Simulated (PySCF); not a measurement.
Work out the structure from these simulated measurements.

Formula: C9H9OP.

* Dipole: 2.39 D [PBE0/pcSseg-1]
* 13C NMR: chemical shifts (computed TMS as zero) by class: 158.3 (1 C), 151.3 (1 C), 144.5 (1 C), 128.7 (1 C), 121.0 (1 C), 117.5 (1 C), 116.5 (1 C), 79.7 (1 C), 6.4 (1 C) ppm [GIAO PBE0/pcSseg-1]
* Rotational structure: rotational constants A, B, C: 1.417, 0.668, 0.508 GHz [GFN2-xTB]
* 1H NMR: chemical shifts (computed TMS as zero) by class: 7.71 (1 H), 7.04 (1 H), 6.66 (1 H), 6.63 (1 H), 6.16 (1 H), 6.04 (1 H), 2.34 (3 H) ppm [GIAO PBE0/pcSseg-1]
* NMR, other nuclei: isotropic shieldings of nuclei other than C and H, by class: 30 (1 O), 375 (1 P) ppm [GIAO PBE0/pcSseg-1]

Electronic properties: PySCF, gas phase, density fitting. Levels stand in brackets. One conformer (not necessarily the lowest) at the GFN2-xTB geometry, without solvent, vibrations or thermal averaging. GFN2-xTB frequencies show an imaginary mode (22i cm⁻¹), so this geometry is no minimum at that level. NMR values are class means; diastereotopic atoms form classes of their own.

Task: Give a SMILES that accounts for the data.

Result: Numbering: `[CH2:1]=[CH:2][P:3]([C:4]#[C:5][CH3:6])[c:7]1[cH:8][cH:9][cH:10][o:11]1`. 9 carbons fall into 9 classes; from least to most shielded: substituted aromatic carbon [C7] (158.3 ppm), aromatic CH next to a ring oxygen [C10] (151.3 ppm), alkene CH carbon [C2] (144.5 ppm), terminal =CH2 carbon [C1] (128.7 ppm), aromatic CH carbon [C8] (121.0 ppm), aromatic CH carbon [C9] (117.5 ppm), alkyne carbon [C5] (116.5 ppm), alkyne carbon [C4] (79.7 ppm), propargylic carbon [C6] (6.4 ppm). Hydrogen classes from least to most shielded: 1 H on an aromatic CH next to a ring oxygen, C10 (7.71 ppm), 1 H on an aromatic CH carbon, C8 (7.04 ppm), 1 H on an aromatic CH carbon, C9 (6.66 ppm), 1 H on an alkene CH carbon, C2 (6.63 ppm), 1 H on a terminal =CH2 carbon, C1 (6.16 ppm), 1 H on a terminal =CH2 carbon, C1 (6.04 ppm), 3 H on a propargylic carbon, C6 (2.34 ppm). The other shieldings belong to: 30 ppm, furan-type oxygen [O11]; 375 ppm, phosphine phosphorus [P3]. The optimised geometry has point group C1 and is an asymmetric top. Structure: `C=CP(C#CC)c1ccco1`. Computed isomers that give other values at the same levels: `C=Cc1ccc(C(C)=O)pc1` (13C chemical shifts (computed TMS as zero) by class: 200.0 (1 C), 170.8 (1 C), 157.8 (1 C), 149.6 (1 C), 146.4 (1 C), 142.3 (1 C), 136.2 (1 C), 127.2 (1 C), 31.0 (1 C) ppm); `CC1=Cc2ccccc2[P@H]1=O` (13C chemical shifts (computed TMS as zero) by class: 150.0 (1 C), 147.7 (1 C), 144.2 (1 C), 139.6 (1 C), 138.0 (1 C), 135.7 (1 C), 133.0 (1 C), 128.7 (1 C), 16.6 (1 C) ppm); `COC1=C(c2ccccc2)P1` (13C chemical shifts (computed TMS as zero) by class: 147.3 (1 C), 135.3 (2 C), 133.8 (2 C), 132.8 (1 C), 131.6 (1 C), 79.7 (1 C), 62.2 (1 C) ppm). The assignments are read from this structure; whether some other isomer fits the data as well wasn't checked.

Conformer computed: `[CH2:1]=[CH:2][P:3]([C:4]#[C:5][CH3:6])[c:7]1[cH:8][cH:9][cH:10][o:11]1`: C1–C2–P3–C4 -28°, C2–P3–C7–C8 116°.

Cost: 4 timed runs behind this (PBE0/pcSseg-1 NMR shielding; inputs of 20 atoms) needed 40 s to 2 min of wall time each, on one thread of various Arm Neoverse and Intel Xeon processors. The hosts were shared, so the times are rough.
